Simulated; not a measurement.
Reaction (ligand exchange at a B–O bond): `CB(Cl)OC(C)=O` + HBr → `CB(Cl)Br` + `CC(=O)O`

Program: an electronic-structure code. Geometries: PBE0-D4/def2-TZVP. ΔE: electronic, gas phase. CCSD(T)/CBS is the MP2 limit (def2-TZVPP, def2-QZVPP) plus CCSD(T) − MP2 in def2-TZVPP, frozen cores. DFT in def2-TZVPP. For Br outer-core shells are correlated without core-valence functions, which leaves a few kJ/mol of doubt a bond. Scalar relativity is left out up to krypton. Each species was taken in one conformer, which may not be the lowest.

| level | ΔE (kJ/mol) |
| --- | --- |
| B2PLYP | 22.1 |
| SCS-MP2/def2-TZVPP | 20.8 |
| CCSD(T)/def2-TZVPP | 24.4 |
| CCSD/CBS(def2) | 22.2 |

Problem. What does CCSD(T)/CBS give? (Best estimate.)

Solution. The calculation gave: +20.8 kJ/mol. The listed levels differ from it by 1.3, 0.0, 3.6, 1.4 kJ/mol.

Largest T1 diagnostic among the species: 0.015.

The D4 term adds +3.2 kJ/mol with B3LYP and +2.4 kJ/mol with PBE0; it sums over pairs of atoms, weighted by their polarisabilities, and B3LYP, whose exchange is more repulsive, gets the larger term. In def2-TZVPP, CCSD(T) changes the Hartree–Fock value by −6.9 kJ/mol (the triples alone add −1.3 kJ/mol) and MP2 changes it by −14.6 kJ/mol.

B3LYP here is the variant with VWN-RPA as its local correlation; programs differ in this.

CCSD(T)/CBS has its own doubt, a few kJ/mol and more with outer-core shells, so smaller differences from it don't rank the levels.

Wall times of runs on species here (2 to 13 atoms): PBE0-D4/def2-TZVPP single point (4 runs), 0.5 to 4.9 s each on 2 threads, plus one NVIDIA H100 GPU for one of the runs; PBE0-D4/def2-TZVP vibrational analysis (3 runs), 3.5 s to 3.1 min each on 2 threads. The processor was AMD EPYC 7R13 (where recorded). Some hosts and some GPUs were shared with other jobs. The program was a development build.
